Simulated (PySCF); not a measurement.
## A single-point calculation

[Cm(OH)3]+ (nonet). PySCF 2.14.0, UKS PBE0, Cm Stuttgart RSC 1997 with ECP60, O def2-SVP, H def2-SVP; non-relativistic Hamiltonian with scalar-relativistic core potentials where named; density fitting; no spin-orbit coupling. Purpose: one electron removed, vertical, nonet.

```python
mol = gto.M(atom='''
Cm     0.00000     0.00000    -0.71399
O      1.96446     0.00002    -0.01398
H      2.70280     0.00002     0.59369
O     -0.98224     1.70127    -0.01398
H     -1.35142     2.34069     0.59369
O     -0.98222    -1.70128    -0.01398
H     -1.35138    -2.34071     0.59369''',
    basis={'Cm': 'Stuttgart RSC 1997', 'O': 'def2-SVP', 'H': 'def2-SVP'},
    ecp={'Cm': 'Stuttgart RSC 1997'},
    charge=1, spin=8)
mf = dft.UKS(mol, xc='PBE0')
mf.grids.atom_grid = (50, 194)  # f atoms: unpruned, at least (60, 302)
mf = mf.density_fit()  # fitting sets: Cm AutoAux, O def2-universal-JKFIT, H def2-universal-JKFIT
mf.conv_tol = 1e-08; mf.max_cycle = 55
mf.kernel(dm0)  # dm0: converged density of the relaxed state
```

Run from Python with OMP_NUM_THREADS=4; the lines above give its settings. Where DIIS fails, smearing, a level shift and second-order steps follow.
It took 4.7 s on 4 threads of Arm Neoverse V2, on a shared host, from an already converged density.

(1) Where do the frontier levels lie, over both spins?

(2) What are the Mulliken charges and spins?

(3) How does its energy compare with the relaxed octet of charge +0 in vacuum?

Open shells may have lower solutions than the one found.

Results:

(1) HOMO -13.28 eV, LUMO -11.92 eV. 

(2) 
```csv
atom,charge (e),spin (e)
Cm1,1.436,6.911
O2,-0.378,0.374
H3,0.233,-0.011
O4,-0.378,0.374
H5,0.233,-0.011
O6,-0.378,0.374
H7,0.233,-0.011
```

(3) It lies 9.861 eV higher.
